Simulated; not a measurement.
Computed with an electronic-structure code on PBE0-D4/def2-TZVP structures; ΔE is electronic, products minus reactants. CCSD(T)/CBS adds triple-zeta CCSD(T) − MP2 to the extrapolated MP2 energy (def2 sets, frozen cores). This one scheme is used for every species. Functionals use def2-TZVPP. B3LYP here is the variant with VWN-RPA as its local correlation; programs differ in this. For Ga outer-core shells are correlated without core-valence functions, which leaves a few kJ/mol of doubt a bond. Scalar relativity is left out up to krypton. One conformer a species, not always the lowest. Close contacts that the SMILES don't draw, and that count in the energies: Ga···O 2.21 Å in `OC[CH2][GaH2]`.

Reaction (formal hydrolysis of a C–Ga bond): `OC[CH2][GaH2]` + H₂O → `OCCO` + `[GaH3]`

`OC[CH2][GaH2]`:

Z-matrix (Å, degrees):
```
C
C 1 1.510
O 1 1.461 2 104.3
H 1 1.094 2 115.4 3 -118.1
H 1 1.093 2 111.4 3 117.0
Ga 2 2.013 1 94.7 3 -21.9
H 2 1.090 1 112.3 3 -142.0
H 2 1.090 1 112.3 3 94.8
H 3 0.961 1 111.7 2 153.0
H 6 1.571 2 121.6 1 111.7
H 6 1.579 2 117.5 1 -78.0
```

H₂O:

```xyz
3

O     0.200    0.293   -0.160
H    -0.640   -0.068   -0.452
H     0.440   -0.225    0.611
```

`OCCO`:

Z-matrix (Å, degrees):
```
C
C 1 1.511
O 1 1.405 2 111.3
H 1 1.094 2 110.1 3 119.3
H 1 1.103 2 109.4 3 -123.0
O 2 1.418 1 110.8 3 56.7
H 2 1.092 1 109.7 3 -59.7
H 2 1.098 1 110.6 3 -179.0
H 3 0.964 1 106.3 2 -41.9
H 6 0.961 2 108.4 1 72.1
```

`[GaH3]`:

Cartesian coordinates in Å:
```
Ga 0.000 0.000 -0.001
H 1.528 0.033 -0.353
H -0.875 1.289 -0.183
H -0.653 -1.321 0.536
```

CCSD(T)/CBS gives +104.1 kJ/mol.

Task: Another level gave +88.1 kJ/mol. Which?
A. MP2/def2-TZVPP
B. B2PLYP/def2-TZVPP
C. B3LYP/def2-TZVPP
D. SCS-MP2/def2-TZVPP

Result: B. B2PLYP 88.1, SCS-MP2/def2-TZVPP 98.6, MP2/def2-TZVPP 109.5, B3LYP 76.7 kJ/mol.

Largest T1 diagnostic among the species: 0.013.

In def2-TZVPP, CCSD(T) changes the Hartree–Fock value by +33.8 kJ/mol (the triples alone add +3.7 kJ/mol) and MP2 changes it by +44.3 kJ/mol. The D4 term adds +8.1 kJ/mol with B3LYP and +4.3 kJ/mol with PBE0; it sums over pairs of atoms, weighted by their polarisabilities, and B3LYP, whose exchange is more repulsive, gets the larger term.

CCSD(T)/CBS has its own doubt, a few kJ/mol and more with outer-core shells, so smaller differences from it don't rank the levels.

Wall-clock times of runs on species here (3 to 11 atoms): PBE0-D4/def2-TZVPP single point (4 runs), 0.2 to 2.9 s each on 2 to 4 threads; CCSD(T)/def2-TZVPP single point (4 runs), 0.3 to 96 s each on 2 to 4 threads, plus one NVIDIA H100 GPU for one of the runs; PBE0-D4/def2-TZVP vibrational analysis (3 runs), 0.8 s to 1.8 min each on 2 to 4 threads; PBE0-D4/def2-TZVP relaxation (4 runs), 0.8 to 28 s each on 2 to 4 threads. They ran on AMD EPYC 7R13 or Intel Xeon Platinum 8488C (where recorded). Some hosts and some GPUs were shared, so the times are rough. The program was a development build.
